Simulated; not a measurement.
Values are calculated unless marked as measured or tabulated.
Excited configurations of Es94+: one electron is placed in a higher orbital outside [He] 2s2. The ground configuration is [He] 2s2 2p1. Level of theory: Dirac Kohn-Sham, PBE, spin-unpolarised, spherical densities, point nucleus; open shells are shared between the two j in proportion to 2j + 1 (a radial shooting solver on a logarithmic mesh with Libxc functionals). Excitation = E - E(ground); binding = E(ion) - E, where the ion is the core of charge +95; n* = 95/sqrt(2 binding) in atomic units. These energies are relativistic, and a one-electron ion of charge +95 with no core already has n* below n in this formula (Dirac formula, point nucleus, mean over j: 3s 2.786, 3d 2.963, 4s 3.769, 5p 4.860, 5d 4.938, 6s 5.752, 6d 5.932, 6f 5.961, 7s 6.747, 7d 6.928). The quantum defect is therefore taken as that value minus n*, so that it holds no relativistic shift of the bare ion. Eigenvalue and <r> are those of j = l + 1/2.

| outer orbital | excitation (eV) | binding (eV) | n* | quantum defect | eigenvalue (eV) | <r> (bohr) |
|---|---|---|---|---|---|---|
| 3s | 17930.9 | 16296.4 | 2.745 | 0.041 | -16204.4 | 0.1173 |
| 3d | 20187 | 14040.2 | 2.957 | 0.005 | -13769.7 | 0.1074 |
| 4s | 25384 | 8843.7 | 3.726 | 0.042 | -8798.7 | 0.2175 |
| 5p | 28978 | 5249.6 | 4.836 | 0.023 | -5099.9 | 0.3660 |
| 5d | 29174 | 5053.8 | 4.929 | 0.009 | -4991.3 | 0.3534 |
| 6s | 30458 | 3769.6 | 5.707 | 0.045 | -3752.2 | 0.5125 |
| 6d | 30726 | 3501.7 | 5.922 | 0.010 | -3463.3 | 0.5238 |
| 6f | 30766 | 3461.1 | 5.956 | 0.005 | -3432.2 | 0.4974 |
| 7s | 31493 | 2734.0 | 6.702 | 0.046 | -2721.8 | 0.7074 |
| 7d | 31660 | 2567.4 | 6.916 | 0.012 | -2541.9 | 0.7258 |

The Delta-SCF ionisation energy is 34227 eV (NIST Atomic Spectra Database: 38100 eV, theoretical). Self-interaction in the functional shifts the binding energies and quantum defects, so they are the method's values and not measured ones. Spin polarisation and multiplet splitting are left out, so open shells lie too high by an amount that depends on their filling. Sharing an open shell by 2j + 1 raises it above the true ground level by a part of the spin-orbit splitting, which enters the differences from NIST. Nuclear size, the Breit interaction and QED, all absent here, shift the 1s and 2s values of heavy ions.

Beside tabulated values, note that spin-unpolarised runs miss the spin-polarisation part of the exchange energy of open shells.

Run times: 12 timed runs behind this took 0.02 to 0.03 s of wall time each (median 0.03 s), on one thread (processor not recorded).
